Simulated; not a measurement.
Values are calculated unless marked as measured or tabulated.
Species: Bh4+. Configuration: [Rn] 5f14 6d3 (the NIST ground configuration). Level of theory: Dirac Kohn-Sham, PBE, spin-unpolarised, spherical densities, point nucleus; open shells are shared between the two j in proportion to 2j + 1 (a radial shooting solver on a logarithmic mesh with Libxc functionals).

X-ray form factor f0, the Fourier transform of the density (f0(0) = 103):

sin(theta)/lambda (1/angstrom)  f0 (electrons)
0.05                                   102.145
0.1                                     99.720
0.15                                    96.086
0.2                                     91.694
0.25                                    86.958
0.3                                     82.190
0.4                                     73.261
0.5                                     65.586
0.6                                     59.177
0.8                                     49.371
1                                       42.346
1.25                                    35.919
1.5                                     30.928
2                                       23.095

Timing: the calculation behind this needed 0.25 s (wall time) on one thread (processor not recorded).
